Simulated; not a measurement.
Compare A (`C#C[Se]C`) with its isomer B (`C1=C[Se]C1`).

Computed with an electronic-structure code on PBE0-D4/def2-TZVP structures; ΔE is electronic, products minus reactants. CCSD(T)/CBS is the MP2 limit (def2-TZVPP, def2-QZVPP) plus CCSD(T) − MP2 in def2-TZVPP, frozen cores. Functionals use def2-TZVPP. B3LYP here is the variant with VWN-RPA as its local correlation; programs differ in this. For Se outer-core shells are correlated without core-valence functions, which leaves a few kJ/mol of doubt a bond. Scalar relativity is left out up to krypton.

(1) Which is lower in electronic energy at CCSD(T)/CBS, and by how much? (An estimate is asked.)

(2) Give E(B) − E(A) in kJ/mol with MP2/def2-TZVPP, PBE-D4, PBE0-D4, CCSD(T)/def2-TZVPP, B3LYP, LDA (SPW92), r2SCAN-D4. (An estimate is asked.)

(3) Does the order hold for the free energy at 298.15 K (harmonic terms from PBE0-D4)? (Estimate.)

Largest T1 diagnostic: 0.011.

## Answers

(1) The calculation gave: B, by 66.5 kJ/mol.

(2) The calculation gave: MP2/def2-TZVPP -62.4, PBE-D4 -80.5, PBE0-D4 -84.3, CCSD(T)/def2-TZVPP -64.7, B3LYP -57.7, LDA (SPW92) -103.0, r2SCAN-D4 -72.9. None reverses the order clearly.

(3) Computed: Yes: G(B) − G(A) = -53.5 kJ/mol.

From BLYP to BHLYP (50 % exact exchange), in def2-TZVPP and without D4, E(B) − E(A) moves by −10.1 kJ/mol. In def2-TZVPP, CCSD(T) changes the Hartree–Fock value by −20.4 kJ/mol (the triples alone add −2.6 kJ/mol) and MP2 changes it by −18.1 kJ/mol.

Wall times of runs on species here (8 atoms): PBE-D4/def2-TZVPP single point (2 runs), 2.9 to 3 s each; r2SCAN-D4/def2-TZVPP single point (2 runs), 5.5 to 6 s each; MP2/def2-QZVPP single point (2 runs), 25 s each; PBE0-D4/def2-TZVP vibrational analysis (2 runs), 2.3 min each. They ran on 2 threads of Arm Neoverse V1 or Arm Neoverse V2. The hosts were shared, and the program was a development build.
